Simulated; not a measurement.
```yaml
crystal:
  periodic: [false, false, false]
  atoms:
    - {symbol: C, position_ang: [-1.306495, 0.172534, 1.149469]}
    - {symbol: Al, position_ang: [-0.095497, 0.124610, -0.243825]}
    - {symbol: Ga, position_ang: [2.304444, 0.299289, 0.698291]}
    - {symbol: B, position_ang: [-0.153552, -0.541312, -2.014701]}
    - {symbol: Cl, position_ang: [-0.207962, -2.413577, -2.027359]}
    - {symbol: H, position_ang: [-1.312269, 0.898661, 2.066926]}
    - {symbol: H, position_ang: [-2.340283, -0.523565, 1.132625]}
    - {symbol: H, position_ang: [-2.261877, 1.218779, 0.535381]}
    - {symbol: H, position_ang: [3.040292, -0.702744, 1.415256]}
    - {symbol: H, position_ang: [2.786135, 1.753817, 0.291409]}
    - {symbol: H, position_ang: [-0.305026, 0.023262, -3.010621]}
basis:
  gaussian: {orbitals: def2-SVPD}
magnetization: {spin_polarized: true, initial_magnetization: 2}
hamiltonian: {xc: {name: r2SCAN0}}
outputs: {forces: true}
output: {forces: true}
```

```sh
$ dft run in.yaml --threads 4 --pin off --events-out ev --progress --plain --max-ram 10444MiB
```

Output, abridged:

```
Error: YAML parse error: error: line 19 column 1: unknown field `outputs`, expected one of crystal, accuracy, basis, kpoints, hamiltonian, magnetization, projection, total_charge, correlation, batch, efield, external_charges, scf, relax, neb, saddle, md, ramp, phonons, dielectric, real_time, elastic, magnetic_configurations, gw, evaluate, workflow, output, checkpoint, execution
17 | magnetization: {spin_polarized: true, initial_magnetization: 2}
18 | hamiltonian: {xc: {name: r2SCAN0}}
19 | outputs: {forces: true}
20 | output: {forces: true}
```

**Question.** What is wrong with this run?

**Answer.** The input holds a key that doesn't belong there. The input was rejected before any iteration.
